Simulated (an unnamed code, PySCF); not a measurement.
Energy difference R1 → P1, each structure at its B3LYP-D3(BJ)/def2-TZVP stationary point, reached from a drawn start; harmonic modes at that level show minima.
P1, B3H5N3 (SMILES B1[N]BNBN1) (charge 0, multiplicity 2):
```xyz
11

B      1.5900     0.1886     0.0000
N      0.7567     1.3107     0.0000
B     -0.6317     1.4713     0.0000
N     -1.3046     0.1954     0.0000
B     -0.6085    -1.0539     0.0000
N      0.8215    -1.0321     0.0000
H      2.7793     0.2112     0.0000
H     -1.2068     2.5126     0.0000
H     -2.3127     0.1901     0.0000
H     -1.2046    -2.0863     0.0000
H      1.3209    -1.9078     0.0000
```
R1, B3H5N3 (SMILES [B]1NBNBN1) (charge 0, multiplicity 2):
```xyz
11

B      1.66072     0.00000     0.00000
N      0.94719     1.22580     0.00000
B     -0.48467     1.25706     0.00000
N     -1.16080     0.00000     0.00000
B     -0.48467    -1.25706     0.00000
N      0.94719    -1.22580     0.00000
H      1.45301     2.09617     0.00000
H     -1.08188     2.28852     0.00000
H     -2.16772     0.00000     0.00000
H     -1.08188    -2.28852     0.00000
H      1.45301    -2.09617     0.00000
```

P less R. No zero-point or thermal terms; open shells are unrestricted.

Frozen-core correlation throughout. CBS: X⁻³ extrapolation of the correlation energy, Hartree–Fock from the larger set.

Codes used: unnamed code (Gaussian orbitals); PySCF for the D3/D4 terms. No computed number here is a measurement.

PBE/def2-TZVPP gives 11.79 kcal/mol for the reaction energy.

Question: Predict the shift from PBE, with its sign, for: PBE-D3(BJ)/def2-TZVPP, r2SCAN/def2-TZVPP, PBE0/def2-TZVPP, wB97M-V/def2-TZVPP, B2PLYP/def2-TZVPP, MP2/CBS(cc-pVTZ, cc-pVQZ), MP2/CBS(cc-pVTZ, cc-pVQZ) + ΔCCSD(T)/cc-pVTZ.

Answer: PBE-D3(BJ)/def2-TZVPP 0.25; r2SCAN/def2-TZVPP 0.25; PBE0/def2-TZVPP 1.50; wB97M-V/def2-TZVPP -0.18; B2PLYP/def2-TZVPP 0.60; MP2/CBS(cc-pVTZ, cc-pVQZ) 7.70; MP2/CBS(cc-pVTZ, cc-pVQZ) + ΔCCSD(T)/cc-pVTZ 1.98 kcal/mol. 6 of 7 lie above PBE; the widest gap is to MP2/CBS(cc-pVTZ, cc-pVQZ).

The unnamed code is an electronic-structure program.
